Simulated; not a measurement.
The numbers below are computed, except where a source is named.
Ionisation ladder of americium, from Am I to Am XXII. Each ion is in the ground configuration listed by NIST, and IE = E(next ion) - E(this ion). Level of theory: scalar-relativistic Kohn-Sham, r2SCAN, spin-polarised, spherical densities, finite nucleus; open shells are filled with parallel spins first (spin-orbit coupling, left out, can overturn this in heavy ions); meta-GGA in the generalised Kohn-Sham scheme; Fermi nuclear charge, rms radius 5.9048 fm (a radial shooting solver on a logarithmic mesh with Libxc functionals).

species        configuration  E (hartree)  IE, Delta-SCF (eV)  -e(HOMO) (eV)     HOMO  <r> HOMO (bohr)  IE, NIST (eV)       kind  error (eV)
Am I            [Rn] 5f7 7s2  -30369.9628               5.469          3.615  7s down             4.37          5.974       exp.      -0.504
Am II           [Rn] 5f7 7s1  -30369.7618              11.931          9.531    7s up             3.70           11.7  semi-emp.      +0.231
Am III              [Rn] 5f7  -30369.3233              24.161         17.432    5f up             1.29           21.7  semi-emp.      +2.461
Am IV               [Rn] 5f6  -30368.4354              38.534         31.068    5f up             1.22           36.8  semi-emp.      +1.734
Am V                [Rn] 5f5  -30367.0193              54.176         46.114    5f up             1.17             50     theory      +4.176
Am VI               [Rn] 5f4  -30365.0284              70.889         62.317    5f up             1.13             68     theory      +2.989
Am VII              [Rn] 5f3  -30362.4233              97.749         79.521    5f up             1.09             95     theory      +2.749
Am VIII         [Hg] 5f3 6p5  -30358.8310              110.99         95.401    5f up             1.08            110     theory        +1.0
Am IX           [Hg] 5f3 6p4  -30354.7523              123.97         111.75    5f up             1.06            125     theory        -1.0
Am X            [Hg] 5f3 6p3  -30350.1963              145.10         128.55    5f up             1.05            141     theory        +4.1
Am XI           [Hg] 5f3 6p2  -30344.8639              155.57         145.39    5f up             1.03            163     theory        -7.4
Am XII          [Hg] 5f2 6p2  -30339.1470              176.33         165.82    5f up             1.01            184     theory        -7.7
Am XIII         [Hg] 5f1 6p2  -30332.6671              197.73         186.92    5f up            0.986            206     theory        -8.3
Am XIV              [Hg] 6p2  -30325.4007              213.36         205.80    6p up             1.36            225     theory       -11.6
Am XV               [Hg] 6p1  -30317.5599              228.41         221.13    6p up             1.34            242     theory       -13.6
Am XVI                  [Hg]  -30309.1659              287.64         279.61       6s             1.18            284     theory        +3.6
Am XVII   [Xe] 4f14 5d10 6s1  -30298.5954              307.67         299.54    6s up             1.16            305     theory        +2.7
Am XVIII      [Xe] 4f14 5d10  -30287.2887              430.86         417.35       5d            0.772            424     theory        +6.9
Am XIX         [Xe] 4f14 5d9  -30271.4549              458.68         445.02  5d down            0.765            451     theory        +7.7
Am XX          [Xe] 4f14 5d8  -30254.5986              486.82         473.03  5d down            0.757            481     theory        +5.8
Am XXI         [Xe] 4f14 5d7  -30236.7082              515.21         501.33  5d down            0.749            511     theory        +4.2
Am XXII        [Xe] 4f14 5d6  -30217.7747              543.59         529.79  5d down            0.741            541     theory        +2.6

Reference values: NIST Atomic Spectra Database (exp. = measured, semi-emp. = semi-empirical, theory = theoretical value adopted there). Errors are taken from the NIST values before rounding. The ionisation energy per charge of the ion left behind rises most, in proportion, at Am III ([Rn] 5f7), from 5.966 to 8.054 eV. Against the entries that are not theoretical the mean signed error is +2.4 % and the largest +11.3 %. Open shells are spherical and high-spin; term and fine-structure splittings are not resolved. Spin-orbit splitting is averaged out at the scalar-relativistic level.

Timing: 23 timed runs behind this needed 0.25 to 1.9 s of wall time each (median 0.31 s), on one thread (processor not recorded).
